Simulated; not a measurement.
Intended: CH$_{4}$N, doublet, geometry from GFN2-xTB, CCSD/STO-3G run with an electronic-structure code.

The program was given this input:
Input:
```yaml
crystal:
  periodic: [false, false, false]
  atoms:
    - {symbol: C, position_ang: [0.11969841, 0.72071728, -0.00763830]}
    - {symbol: N, position_ang: [-0.08484190, -0.65766184, 0.00683957]}
    - {symbol: H, position_ang: [-0.51938453, -1.00090422, 0.85240262]}
    - {symbol: H, position_ang: [-0.52837018, -1.01721263, -0.82720202]}
    - {symbol: H, position_ang: [0.46666690, 1.15768540, 0.90941225]}
    - {symbol: H, position_ang: [0.45679066, 1.13976065, -0.93666007]}
basis:
  gaussian:
    orbitals: STO-3G
magnetization: {spin_polarized: true, initial_magnetization: 1}
correlation: {method: ccsd}
accuracy: tight
```

The log (banner, timings and long lists left out):

```
Error: YAML parse error: error: line 15 column 1: unknown variant `tight`, expected one of low, medium, high
  --> <input>:15:1
   |
13 | magnetization: {spin_polarized: true, initial_magnetization: 1}
14 | correlation: {method: ccsd}
15 | accuracy: tight
   | ^ unknown variant `tight`, expected one of low, medium, high
```

What went wrong, and how is it mended?

accuracy has a value that isn't offered. The program stops before any SCF cycle: `Error: YAML parse error: error: line 15 column 1: unknown variant 'tight', expected one of low, medium, high`. Mend: low, medium or high.
```diff
 correlation: {method: ccsd}
-accuracy: tight
```
The mended run converges to -93.50725 Eh.
